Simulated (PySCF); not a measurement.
- geometry from GFN2-xTB
- σ from GIAO-PBE0/pcSseg-1
- program: PySCF 2.14.0 with density-fitted response routines
- rapidly exchanging positions averaged, one conformer, in vacuum, relativity neglected

References, each an isolated molecule treated in the same way: TMS for 1H and 13C. Shifts are as computed. Against solution values, carbons near 30 ppm lie about +3 ppm off and those near 130 ppm about +5 ppm. Of 1211 compounds with measured shifts, 218 miss one by over three times the rms of a fit or turn the order of signals round; such compounds aren't used in these exercises.

Task: Order these molecules by the shift of their most deshielded carbon-bound hydrogen, lowest δ first.
A. F/C=C\O[SiH2]CO[SiH3]
B. FC=C1C=C[SiH2]C=C1
C. CCC(C)(C)C(F)(F)F

Result: C (1.66 ppm, hydrogen on an sp3 CH2), A (6.63 ppm, hydrogen on a β carbon of an enol-ether or enamine type C=C), B (7.89 ppm, hydrogen on an alkene CH).

Task: How many 13C and 1H signals does each give (equivalence by symmetry and fast rotation, but not about amide C–N or C=N bonds)? `FC=C1C=C[SiH2]C=C1`, `F/C=C\O[SiH2]CO[SiH3]`, `CCC(C)(C)C(F)(F)F`, `F/C=C\O[SiH2]OC[SiH3]`

Result: FC=C1C=C[SiH2]C=C1: 6 C, 6 H; F/C=C\O[SiH2]CO[SiH3]: 3 C, 5 H; CCC(C)(C)C(F)(F)F: 5 C, 3 H; F/C=C\O[SiH2]OC[SiH3]: 3 C, 5 H.

Cost: 4 timed runs behind this (PBE0/pcSseg-1 NMR shielding; inputs of 15 to 20 atoms) took 25 to 87 s of wall time each, on one thread of AMD EPYC 9R45 or Arm Neoverse N1. The hosts were shared with other jobs, which can slow a run.
